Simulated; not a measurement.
Fm, 100 electrons, occupied as [Hg] 5f12 6p5 7s2 7p1 (not the ground configuration).

All-electron calculation, Dirac Kohn-Sham, BLYP, spin-unpolarised, spherical densities, point nucleus; open shells are shared between the two j in proportion to 2j + 1. Program: a radial shooting solver on a logarithmic mesh with Libxc functionals.

Energy parts (eV):
| part | energy |
|---|---|
| total | -950321.10 |
| kinetic | 1232708.06 |
| electron-nucleus | -2517164.26 |
| Hartree | 349450.54 |
| exchange-correlation | -15315.44 |

Orbitals (lengths in bohr, moments of r in powers of bohr; <r^-3> diverges for s and p1/2):
orbital      occ.  eigenvalue (eV)       <r^4>  <r^-3>   <1/r>      <r>  small-component weight
1s1/2           2        -142584.3   1.230e-07       -   145.0  0.01196                1.56e-01
2s1/2           2        -27513.61  0.00001595       -   37.36  0.04936                3.74e-02
2p1/2           2        -26582.82   8.890e-06       -   37.16  0.03948                3.75e-02
2p3/2           4        -20725.01  0.00001968   48060   25.12  0.05089                3.05e-02
3s1/2           2        -7125.839   0.0005673       -   13.41   0.1292                1.30e-02
3p1/2           2        -6706.081   0.0004743       -   13.27   0.1208                1.29e-02
3p3/2           4        -5326.750   0.0008437   12370   10.07   0.1412                1.08e-02
3d3/2           4        -4691.356   0.0005220    2221   9.977   0.1211                1.07e-02
3d5/2           6        -4426.900   0.0006114    1620   9.396   0.1270                1.03e-02
4s1/2           2        -1902.652     0.01106       -   5.744   0.2788                4.86e-03
4p1/2           2        -1709.659     0.01105       -   5.619   0.2759                4.76e-03
4p3/2           4        -1335.215     0.01839    3418   4.523   0.3148                3.95e-03
4d3/2           4        -1037.595     0.01837   586.5   4.351   0.3084                3.74e-03
4d5/2           6        -971.2771     0.02100   414.8   4.146   0.3195                3.55e-03
4f5/2           6        -579.0046     0.01955   107.6   3.908   0.3023                3.21e-03
4f7/2           8        -560.5868     0.02082   99.48   3.831   0.3076                3.13e-03
5s1/2           2        -440.4718      0.1803       -   2.605   0.5667                1.69e-03
5p1/2           2        -361.1856      0.2089       -   2.488   0.5841                1.58e-03
5p3/2           4        -264.1553      0.3534   879.6   2.067   0.6660                1.28e-03
5d3/2           4        -149.9699      0.5454   129.3   1.847   0.7283                1.06e-03
5d5/2           6        -135.6704      0.6363   89.55   1.764   0.7563                9.91e-04
5f5/2     5.14286         -11.4001       4.557   12.34   1.242    1.080                5.29e-04
5f7/2     6.85714          -9.4021       5.562   10.98   1.201    1.120                5.00e-04
6s1/2           2         -65.2829       4.379       -   1.083    1.248                4.09e-04
6p1/2     1.66667         -41.6969       7.077       -  0.9596    1.389                3.27e-04
6p3/2     3.33333         -26.5757       14.91   126.4  0.7765    1.662                2.26e-04
6d3/2           0          -3.5927       171.0   7.013  0.4703    2.764                7.94e-05
6d5/2           0          -2.8680       248.1   4.316  0.4327    3.007                6.67e-05
7s1/2           2          -6.1139       286.0       -  0.3644    3.459                4.98e-05
7p1/2    0.333333          -2.5157       985.0       -  0.2739    4.582                2.69e-05
7p3/2    0.666667          -1.5416        2409   7.870  0.2188    5.703                1.72e-05

The highest occupied level is 7p3/2 at -1.542 eV. The configuration is held as typed, so some empty levels lie below it. The density falls to 0.001 e/bohr^3 at r = 5.33 bohr. Summed over all electrons, <r^2> = 109.3 bohr^2, which gives a Langevin (diamagnetic) susceptibility term of -86.6 x 10^-6 cm^3/mol.

The run behind this needed 0.35 s of wall time on one thread (processor not recorded).
